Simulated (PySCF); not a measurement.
**A survey of ³¹P NMR shifts**

PySCF 2.14 calculation with σ from GIAO-PBE0/pcSseg-1 and GFN2-xTB structure; non-relativistic Hamiltonian, rapidly exchanging positions averaged, in vacuum, one conformer.

Shieldings were converted by a linear fit to measured shifts: ³¹P (scatter 18.1 ppm rms vs H3PO4, solution or neat liquid). A few per cent of atoms miss by over 2 rms, more outside the fitted compound classes.

**Question.** Give the ³¹P shifts of `C=C(C)[P@@](=O)(O)C#CC`, `COc1pcncc1C`.

**Answer.** 
| compound | environment | δ (ppm) |
| --- | --- | --- |
| C=C(C)[P@@](=O)(O)C#CC | phosphorus bonded to 2 C, 2 O | 4.1 |
| COc1pcncc1C | phosphorus bonded to 2 C, in a 6-membered ring | 114.4 |

**Question.** Order these by ³¹P shift, lowest first.
A. NP1CC1
B. CC(=O)c1cn(C)cp1
C. C#CP1(=O)CCOCC1
D. CCP1CCC(F)CC1
E. C#C[P@@]1(=O)C=C1[SiH3]

**Answer.** A (-143.7 ppm, phosphorus bonded to 2 C, N, in a 3-membered ring), E (-115.0 ppm, phosphorus bonded to 3 C, O, in a 3-membered ring), D (-46.4 ppm, phosphorus bonded to 3 C, in a 6-membered ring), C (-10.5 ppm, phosphorus bonded to 3 C, O, in a 6-membered ring), B (123.9 ppm, phosphorus bonded to 2 C, in a 5-membered ring).

Time and hardware: 7 timed runs behind this (PBE0/pcSseg-1 NMR shielding; inputs of 10 to 23 atoms) took 3.7 to 86 s of wall time each (median 38 s), on one thread of Arm Neoverse N1 or Arm Neoverse V1 (where recorded). Some hosts were shared, so the times are rough.
